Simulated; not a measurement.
Kinetic energies: the exact non-interacting value of the Kohn-Sham orbitals and orbital-free approximations, as 100 (|E| - |E exact|)/|E exact|, negative where the magnitude is too small. Species: Mc [Rn] 5f14 6d10 7s2 7p3; Bi [Hg] 6p3. All-electron calculation, non-relativistic Kohn-Sham, LDA (Slater exchange, Perdew-Wang correlation), spin-polarised, spherical densities, point nucleus. Program: a radial shooting solver on a logarithmic mesh with Libxc functionals. Every spin shell is full or empty, so the densities are truly spherical. Functionals are evaluated on that one density, not self-consistently.

functional	Mc	Bi
exact (hartree)	43567.1	20084.0
Thomas-Fermi	-4.10	-4.55
TF + vW	+27.20	+30.38
TF + vW/9	-0.63	-0.67
LC94	+0.03	+0.03
Perdew 92	-0.62	-0.66
Pearson	-0.74	-0.82
PG1	+10.78	+12.22
DePristo-Kress	-0.21	-0.19

Of two timed runs behind this, the shorter took 0.28 s of wall time and the longer 0.34 s, on one thread (processor not recorded).
